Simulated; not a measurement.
def2 core potentials replace the inner electrons of In.

**In23P23H52 rod of 10 cages (charge 0, multiplicity 1)**

Method: the program with PBE-D3(BJ)/def2-SVP.

| Quantity | Result |
|---|---|
| HOMO | -4.43 eV |
| dipole moment | 63.39 D |
| LUMO | -3.74 eV |
| HOMO–LUMO gap | 0.69 eV |
| vertical ionisation energy (Delta-SCF) | 5.74 eV |
| vertical electron affinity (Delta-SCF) | 2.52 eV |
| total energy | -333350.44 eV |

```xyz
98

In     2.2176    -0.8390    -0.9811
P      0.6887    -2.2424     0.5854
P      0.7549     0.7576    -2.2669
P      3.7109     0.7845     0.5881
In    -0.8123    -3.8701    -0.9684
In    -0.7966    -0.7995    -3.8565
In    -0.8042    -0.8033     1.9935
In    -0.8421     2.2199    -0.9813
In     2.2146     2.2187    -3.8532
In     2.2362     2.2414     1.9993
In     5.2508     2.1898    -0.9598
P     -2.2570    -2.2546    -2.2540
P     -2.2434     0.6907     0.5866
P      0.7500     0.7553     3.5167
P      0.7816     3.7156     0.5851
P      3.7742     3.7733    -2.2474
In    -3.8712    -0.8092    -0.9676
In     2.1898     5.2523    -0.9637
P     -2.3338    -5.2657     0.6056
P     -2.2782    -2.2790     3.5192
P      3.7709     3.7774     3.5459
P      6.7176     3.8019     0.6617
In    -3.8252    -3.8185    -3.7947
In    -3.8568    -3.8554     2.0149
In     5.1966     5.1943    -3.8816
In     5.2985     5.3033     2.1039
P     -5.2663    -2.3308     0.6067
P      3.7995     6.7215     0.6583
In    -3.8933    -6.9280    -0.8471
In     8.3078     5.2331    -0.7781
P     -5.2677    -5.2638    -2.1624
P      6.6802     6.6809    -2.0937
In    -6.9301    -3.8880    -0.8464
In     5.2327     8.3107    -0.7805
P     -5.2784    -5.2775     3.6050
P      6.7659     6.7716     3.7280
P     -5.4114    -8.2308     0.7915
P      9.5615     6.8294     1.0193
In    -6.7927    -6.7901    -3.7173
In    -7.0012    -6.9952     2.3397
In     8.4752     8.4773     2.6966
P     -8.2354    -5.4029     0.7931
P      6.8310     9.5637     1.0156
In    -6.9161    -9.9899    -0.5681
P     -8.1522    -8.1411    -1.9145
In    -9.9986    -6.8980    -0.5713
H      3.4386    -1.8159    -1.7406
H      1.5181    -2.9365     1.5305
H      4.5422     0.0890     1.5304
H      0.4027    -4.8475    -1.7399
H      0.3970    -1.8306    -4.5988
H     -1.8241     0.3904    -4.6095
H     -1.8211     3.4390    -1.7410
H      3.4275     1.2120    -4.5955
H      1.2072     3.4357    -4.5883
H      6.4987     1.2448    -1.7132
H     -2.9378     1.5194     1.5322
H      0.0466     1.5893     4.4435
H      1.5835     0.0563     4.4474
H      0.0863     4.5487     1.5259
H     -4.8486     0.4059    -1.7391
H      1.2461     6.4993    -1.7202
H     -1.5007    -5.9469     1.5570
H     -2.9612    -1.4310     4.4494
H     -1.4284    -2.9636     4.4466
H      3.0433     4.5856     4.4766
H      4.5781     3.0506     4.4779
H      7.5504     3.0957     1.5942
H     -2.6669    -4.8744    -4.5611
H     -4.8830    -2.6575    -4.5543
H      6.4685     4.2350    -4.5764
H      4.2371     6.4642    -4.5796
H     -5.9471    -1.4978     1.5585
H      3.0915     7.5544     1.5893
H     -2.7275    -7.9640    -1.6222
H      9.6388     4.4283    -1.5419
H      7.5556     7.5545    -2.8229
H     -7.9640    -2.7208    -1.6223
H      4.4294     9.6423    -1.5449
H     -5.8655    -4.3459     4.5232
H     -4.3451    -5.8698     4.5181
H      5.9227     7.4567     4.6595
H      7.4492     5.9289     4.6613
H     -4.5416    -8.9613     1.6684
H     10.5182     6.0783     1.7764
H     10.5061     7.6472     0.3179
H     -5.7004    -7.9021    -4.5079
H     -7.8992    -5.6987    -4.5165
H     -7.7799    -7.7734     3.6854
H      9.4035     9.4060     3.8189
H     -8.9631    -4.5309     1.6703
H      6.0830    10.5256     1.7692
H      7.6525    10.5031     0.3116
H     -5.7858   -10.8772    -1.5600
H     -7.9562   -10.6953     0.6498
H     -8.9725    -8.9599    -2.7649
H    -10.8769    -5.7616    -1.5644
H    -10.7132    -7.9366     0.6425
```
